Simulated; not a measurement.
Values are calculated unless marked as measured or tabulated.
Minus the highest occupied eigenvalue as an estimate of the ionisation energy, Fm40+ to Fm59+. The LB94 potential has the -1/r tail that LDA and GGA lack but no energy functional. Level of theory: Dirac Kohn-Sham, LB94 model potential, spin-unpolarised, spherical densities, finite nucleus; open shells fill j = l - 1/2 first; Fermi nuclear charge, rms radius 5.89 fm (estimated from 0.836 A^(1/3) + 0.57 fm) (a radial shooting solver on a logarithmic mesh with Libxc functionals).

species   configuration   HOMO  -e(HOMO) (eV)  <r> (bohr)  IE, NIST (eV)    kind
Fm40+    [Kr] 4d10 4f14  4f7/2         1900.3       0.294           1770  theory
Fm41+    [Kr] 4d10 4f13  4f7/2         1975.0       0.291           1850  theory
Fm42+    [Kr] 4d10 4f12  4f7/2         2050.8       0.289           1940  theory
Fm43+    [Kr] 4d10 4f11  4f7/2         2127.6       0.286           2030  theory
Fm44+    [Kr] 4d10 4f10  4f7/2         2205.5       0.283           2120  theory
Fm45+     [Kr] 4d10 4f9  4f7/2         2284.4       0.281           2210  theory
Fm46+     [Kr] 4d10 4f8  4f7/2         2364.4       0.279           2300  theory
Fm47+     [Kr] 4d10 4f7  4f7/2         2445.3       0.276           2390  theory
Fm48+     [Kr] 4d10 4f6  4f5/2         2551.5       0.270           2490  theory
Fm49+     [Kr] 4d10 4f5  4f5/2         2635.5       0.268           2590  theory
Fm50+     [Kr] 4d10 4f4  4f5/2         2720.5       0.265           2680  theory
Fm51+     [Kr] 4d10 4f3  4f5/2         2806.6       0.263           2760  theory
Fm52+     [Kr] 4d10 4f2  4f5/2         2893.8       0.261           2850  theory
Fm53+     [Kr] 4d10 4f1  4f5/2         2981.9       0.259           2950  theory
Fm54+         [Kr] 4d10  4d5/2         3398.2       0.286           3403  theory
Fm55+          [Kr] 4d9  4d5/2         3479.2       0.284           3480  theory
Fm56+          [Kr] 4d8  4d5/2         3561.0       0.283           3561  theory
Fm57+          [Kr] 4d7  4d5/2         3643.3       0.281           3647  theory
Fm58+          [Kr] 4d6  4d5/2         3726.2       0.280           3730  theory
Fm59+          [Kr] 4d5  4d5/2         3809.8       0.278           3810  theory

Reference values: NIST Atomic Spectra Database (exp. = measured, semi-emp. = semi-empirical, theory = theoretical value adopted there). Spin polarisation and multiplet splitting are left out.

Beside tabulated values, note that spin-unpolarised runs miss the spin-polarisation part of the exchange energy of open shells.

Run times: 20 timed runs behind this took 0.1 to 0.18 s of wall time each (median 0.11 s), on one thread (processor not recorded).
